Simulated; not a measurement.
Values are calculated unless marked as measured or tabulated.
Effect of the nuclear size on the protactinium ion Pa+, [Rn] 5f2 7s2. Code: a radial shooting solver on a logarithmic mesh with Libxc functionals. Model: Dirac Kohn-Sham, PBE, spin-unpolarised, spherical densities, finite nucleus; open shells fill j = l - 1/2 first; Fermi nuclear charge, rms radius 5.6995 fm. The rms radius is varied about that value; shifts are against it.

| rms radius (fm) | total energy shift (eV) | density at nucleus (e/bohr^3) | 1s1/2 shift (meV) | 2s1/2 shift (meV) | 6s1/2 shift (meV) | 6p1/2 shift (meV) | 7s1/2 shift (meV) | 5f5/2 shift (meV) | 7p1/2 (empty) shift (meV) |
|---|---|---|---|---|---|---|---|---|---|
| 4.8389 | -91.3 | 6.264e+06 | -35500 | -5910 | -16.2 | 1.44 | -1.64 | 3.42 | 0.748 |
| 5.3119 | -42.0 | 5.95e+06 | -16300 | -2720 | -7.45 | 0.662 | -0.755 | 1.57 | 0.343 |
| 5.6995 | 0 | 5.723e+06 | 0.000 | 0.000 | 0.000 | 0.000 | 0.000 | 0.000 | 0.000 |
| 5.9503 | 27.9 | 5.589e+06 | 10800 | 1800 | 4.94 | -0.438 | 0.501 | -1.04 | -0.228 |
| 6.5487 | 96.5 | 5.3e+06 | 37500 | 6240 | 17.1 | -1.51 | 1.73 | -3.61 | -0.788 |

Slopes of the eigenvalues against <r^2> in GHz/fm^2, as finite differences over the two radii next to the reference (eigenvalue slopes, not the field-shift constants of lines): 1s1/2 912000, 2s1/2 152000, 6s1/2 417, 6p1/2 -37.0, 7s1/2 42.2, 5f5/2 -87.9, 7p1/2 (empty) -19.2.

Time and hardware: 5 timed runs behind this took 0.15 to 0.16 s of wall time each (median 0.16 s), on one thread (processor not recorded).
